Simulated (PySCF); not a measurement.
**Assigning NMR signals**

Geometry:
```json
{"atom": "B1", "x (Å)": "2.577", "y (Å)": "-0.572", "z (Å)": "-1.305"}
{"atom": "C2", "x (Å)": "1.292", "y (Å)": "0.277", "z (Å)": "-1.413"}
{"atom": "B3", "x (Å)": "0.774", "y (Å)": "0.453", "z (Å)": "0.067"}
{"atom": "B4", "x (Å)": "-0.806", "y (Å)": "0.131", "z (Å)": "0.528"}
{"atom": "C5", "x (Å)": "-1.910", "y (Å)": "1.254", "z (Å)": "0.553"}
{"atom": "C6", "x (Å)": "-1.214", "y (Å)": "-1.335", "z (Å)": "0.944"}
{"atom": "H7", "x (Å)": "2.590", "y (Å)": "-1.742", "z (Å)": "-1.620"}
{"atom": "H8", "x (Å)": "3.585", "y (Å)": "-0.087", "z (Å)": "-0.840"}
{"atom": "H9", "x (Å)": "0.527", "y (Å)": "-0.053", "z (Å)": "-2.128"}
{"atom": "H10", "x (Å)": "1.597", "y (Å)": "1.330", "z (Å)": "-1.599"}
{"atom": "H11", "x (Å)": "1.583", "y (Å)": "0.842", "z (Å)": "0.891"}
{"atom": "H12", "x (Å)": "-2.937", "y (Å)": "0.870", "z (Å)": "0.438"}
{"atom": "H13", "x (Å)": "-1.852", "y (Å)": "1.674", "z (Å)": "1.578"}
{"atom": "H14", "x (Å)": "-1.754", "y (Å)": "2.100", "z (Å)": "-0.133"}
{"atom": "H15", "x (Å)": "-1.614", "y (Å)": "-1.784", "z (Å)": "0.012"}
{"atom": "H16", "x (Å)": "-0.401", "y (Å)": "-1.994", "z (Å)": "1.283"}
{"atom": "H17", "x (Å)": "-2.041", "y (Å)": "-1.363", "z (Å)": "1.672"}
```

Theoretical values (PySCF 2.14): coordinates at the PBE0-D3(BJ)/def2-SVP level, PBE0/pcSseg-1 with gauge-including orbitals, J couplings at B3LYP/pcJ-1 (spin–dipole term only in couplings to heteroatoms). Averaged over atoms made equivalent by symmetry, fast rotation or ring inversion, no solvent model, single conformer, non-relativistic.

δ = σ(ref) − σ, references computed at the same level: $^{13}$C (σ = 184.41 ppm) and $^{1}$H (σ = 31.27 ppm) against TMS.

**Question.** Assign these signals to the numbered atoms. $^{13}$C{$^{1}$H} NMR (computed): δ 61.1, 14.6.

**Answer.** 
61.1 → C2, sp3 CH2 bonded to 2 B
14.6 → C5/C6, methyl carbon bonded to B

**Question.** Assign these signals to the numbered atoms. $^{1}$H NMR (300 MHz, computed): δ 9.35 (br, 1H), 7.49 (br, 2H), 3.62 (t, J = 6.8 Hz, 2H), 1.02 (s, 6H).

**Answer.** 
9.35 → H11, hydrogen on a boron bonded to C, B
7.49 → H7/H8, hydrogen on a boron bonded to C
3.62 → H9/H10, hydrogen on an sp3 CH2 bonded to 2 B
1.02 → H12/H13/H14/H15/H16/H17, hydrogen on a methyl carbon bonded to B

Hydrogens on boron are broadened and split by $^{11}$B (spin 3/2, 80 %) and 10B (spin 3). A carbon bonded to boron is broadened by the quadrupolar boron nucleus and is often missing from a measured spectrum. Splittings below 1 Hz are ignored in the labels, and close J values are merged. Shifts are as computed. Against solution values, carbons near 30 ppm lie about +2 ppm off and those near 130 ppm about +5 ppm. Of 1313 compounds with measured shifts, 239 miss one by over three times the rms of a fit or turn the order of signals round; such compounds aren't used in these exercises. Only one conformer was computed, so three-bond couplings in flexible chains and rings are approximate.

Wall time of the runs with 17 atoms in the input: PBE0/pcSseg-1 NMR shielding, 19 s; B3LYP/pcJ-1 indirect spin-spin coupling, 64 s. They ran on one thread of Arm Neoverse V2. This isn't a like-for-like benchmark. The hosts were shared, so the times are rough.
